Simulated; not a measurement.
Input (BHLYP/def2-TZVPD):

Input:
```yaml
crystal:
  periodic: [false, false, false]
  atoms:
    - {symbol: C, position_ang: [2.46003528, 0.22083630, 0.97021291]}
    - {symbol: C, position_ang: [1.24232539, 0.60964340, 0.13191540]}
    - {symbol: C, position_ang: [0.52992340, -0.59620046, -0.51834437]}
    - {symbol: C, position_ang: [-0.74866533, -0.28121610, -1.22391995]}
    - {symbol: C, position_ang: [-1.92437651, -0.01951273, -0.53228178]}
    - {symbol: C, position_ang: [-2.19396127, 0.01407411, 0.83211334]}
    - {symbol: H, position_ang: [2.95151029, 1.08923159, 1.42163885]}
    - {symbol: H, position_ang: [2.17107936, -0.45562581, 1.78050744]}
    - {symbol: H, position_ang: [3.20563116, -0.30425582, 0.36195226]}
    - {symbol: H, position_ang: [0.51318065, 1.13787097, 0.75139385]}
    - {symbol: H, position_ang: [1.54048800, 1.30634736, -0.65927618]}
    - {symbol: H, position_ang: [0.34433795, -1.32573213, 0.29297813]}
    - {symbol: H, position_ang: [1.24589925, -1.07997913, -1.20088047]}
    - {symbol: H, position_ang: [-0.73845793, -0.21221139, -2.30622383]}
    - {symbol: H, position_ang: [-2.78674860, 0.19311837, -1.17173343]}
    - {symbol: H, position_ang: [-3.20771265, 0.14395823, 1.19236106]}
    - {symbol: H, position_ang: [-1.43089339, -0.17846956, 1.57910918]}
basis:
  gaussian:
    orbitals: def2-TZVPD
hamiltonian:
  xc: {name: BHLYP}
total_charge: -1
output: {forces: true}
```

End of the output:

```
integrals: 0.30 GiB planned
1935 factors; their error is unknown
0.48 GiB of the device are held for the grids
2.04 GiB of device memory are held for the factors and their scratch space
mean field: 2.69 GiB planned
mean field evaluation 1: about -6391.5766 eV, gradient 5.2e1 eV
mean field evaluation 2: about -6372.1778 eV, gradient 7.3e1 eV
mean field evaluation 4: about -6398.1616 eV, gradient 8.1e0 eV
mean field evaluation 8: about -6398.4267 eV, gradient 3.0e-1 eV
mean field evaluation 16: about -6398.4279 eV, gradient 1.1e-3 eV
mean field -6398.42788044 eV, -235.1378875962 hartree, gradient 9.1e-6 eV, S^2 0.000000; 0 other end points of the search recorded, 0 dependent functions left out
the calculation of the forces begins
reference -6398.42811407 eV, -235.1378961817 hartree; 24, 24 occupied and 297, 297 virtual orbitals, 1935 factors
Total energy: -6398.42811407 eV, -235.1378961817 hartree
Atom 0 at     2.460035     0.220836     0.970213 Å, force     0.005714    -0.048798    -0.005531 eV/Å
Atom 1 at     1.242325     0.609643     0.131915 Å, force    -0.042346     0.020225    -0.036601 eV/Å
Atom 2 at     0.529923    -0.596200    -0.518344 Å, force     0.144869    -0.055415     0.133300 eV/Å
Atom 3 at    -0.748665    -0.281216    -1.223920 Å, force    -0.211414     0.119420     0.075541 eV/Å
Atom 4 at    -1.924377    -0.019513    -0.532282 Å, force     0.054650    -0.023737    -0.006119 eV/Å
Atom 5 at    -2.193961     0.014074     0.832113 Å, force     0.026907    -0.079973    -0.140336 eV/Å
Atom 6 at     2.951510     1.089232     1.421639 Å, force    -0.125329    -0.194272    -0.114705 eV/Å
Atom 7 at     2.171079    -0.455626     1.780507 Å, force     0.069990     0.164431    -0.182718 eV/Å
Atom 8 at     3.205631    -0.304256     0.361952 Å, force    -0.172386     0.131629     0.143474 eV/Å
Atom 9 at     0.513181     1.137871     0.751394 Å, force     0.192218    -0.112358    -0.135303 eV/Å
Atom 10 at     1.540488     1.306347    -0.659276 Å, force    -0.052111    -0.161649     0.191970 eV/Å
Atom 11 at     0.344338    -1.325732     0.292978 Å, force     0.041123     0.176097    -0.219865 eV/Å
Atom 12 at     1.245899    -1.079979    -1.200880 Å, force    -0.189455     0.117807     0.151030 eV/Å
Atom 13 at    -0.738458    -0.212211    -2.306224 Å, force    -0.034953    -0.036961     0.265580 eV/Å
Atom 14 at    -2.786749     0.193118    -1.171733 Å, force     0.236814    -0.060315     0.174666 eV/Å
Atom 15 at    -3.207713     0.143958     1.192361 Å, force     0.247586    -0.005245    -0.111548 eV/Å
Atom 16 at    -1.430893    -0.178470     1.579109 Å, force    -0.191878     0.049114    -0.182835 eV/Å
Dipole moment:     1.130589     0.113870     0.064140 e Å
```

It need not be the lowest isomer of its formula. Whether it binds its extra electron was not tested at this geometry.
